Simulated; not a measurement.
Trial structure: Ge2H10Si2 (intended: SMILES [SiH3][SiH]([GeH3])[GeH3]), positions of Si2 and Ge3 exchanged.

```xyz
14

Si     0.0126     1.9779    -0.7858
Si    -1.8817    -1.0606     0.1589
Ge    -0.0309     0.2452     0.6194
Ge     1.8837    -1.0170     0.3293
H     -1.2085     2.7779    -0.6108
H      0.0809     1.4780    -2.1669
H      1.1940     2.8057    -0.5021
H     -0.0992     0.7315     2.0051
H     -3.1661    -0.2127     0.3421
H     -1.7958    -1.5653    -1.3039
H     -1.9093    -2.2712     1.1263
H      1.8518    -2.2276     1.2965
H      3.1263    -0.1398     0.6268
H      1.9420    -1.5219    -1.1349
```
Charge 0, spin multiplicity 1.

Calculation: PBE0/def2-TZVP, restricted.

After 6 energy evaluations the energy has fallen by 41.01 kJ/mol and it keeps the bonding that the shown geometry already has, which is not the intended one, SMILES [SiH3][GeH]([SiH3])[GeH3]. The end point (Cs): minimum.

Final geometry:
```xyz
14

Si     0.0057     2.1152    -0.8431
Si    -1.9710    -1.1261     0.1797
Ge    -0.0558     0.2249     0.6048
Ge     1.9712    -1.0909     0.3523
H     -1.2174     2.9445    -0.6749
H      0.0807     1.6568    -2.2560
H      1.1983     2.9538    -0.5497
H     -0.1181     0.7236     2.0646
H     -3.2192    -0.3375     0.3589
H     -1.9224    -1.6312    -1.2184
H     -2.0007    -2.2890     1.1063
H      1.9573    -2.2942     1.3103
H      3.2125    -0.2346     0.6552
H      2.0789    -1.6152    -1.0898
```

The intended structure (SMILES [SiH3][SiH]([GeH3])[GeH3]) lies 23.56 kJ/mol higher at this level. Bonds are judged by distance (1.2 times the sum of covalent radii, 1.32 for bridging hydrogen, 1.5 where pieces are held stiffly; atoms across a flat four-ring of two O, N, S or halogen bridges, and doubly bridged s-block atoms, are not joined).
